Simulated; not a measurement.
One start relaxed at several levels (unnamed code in def2-TZVP with def2 ECPs; correlated levels with the program's default frozen cores; PBE unrestricted, r2SCAN unrestricted, B3LYP (VWN5) unrestricted, PBE0 unrestricted, CCSD(T) unrestricted): [SrCl]+, multiplicity 1.

```xyz
2

Sr    -0.7119    -0.7036    -0.7003
Cl     0.7119     0.7036     0.7003
```
Charge +1, spin multiplicity 1.

CCSD(T) started from a stationary point reached with PBE0/def2-TZVP with def2 ECPs. Bonds are judged by distance (1.2 times the sum of covalent radii, 1.32 for bridging hydrogen, 1.5 where pieces are held stiffly; atoms across a flat four-ring of two O, N, S or halogen bridges, and doubly bridged s-block atoms, are not joined).

| level | first stationary point | lowering from it (kcal/mol) | final structure | point group | Cl–Sr bonds (Å) | lowest mode (cm⁻¹) | rough cost (core-s, shared machine) |
|---|---|---|---|---|---|---|---|
| PBE | minimum | 0.0 | same bonds | C∞v | 2.466 | 360 | 20 |
| r2SCAN | minimum | 0.0 | same bonds | C∞v | 2.470 | 364 | 40 |
| B3LYP (VWN5) | minimum | 0.0 | same bonds | C∞v | 2.484 | 357 | 30 |
| PBE0 | minimum | 0.0 | same bonds | C∞v | 2.462 | 367 | 30 |
| CCSD(T) | minimum | 0.0 | same bonds | C∞v | 2.504 | 351 | 500 (from a pre-relaxed start) |

No other multiplicity that converged ends lower. Spin–orbit coupling is left out, which matters for heavy atoms.
PBE, r2SCAN, B3LYP (VWN5), PBE0: At the end point <S²> = 0.00.
CCSD(T): At the end point <S²> of the reference = 0.00.
CCSD(T): Frozen orbitals beyond the core potentials: 5.
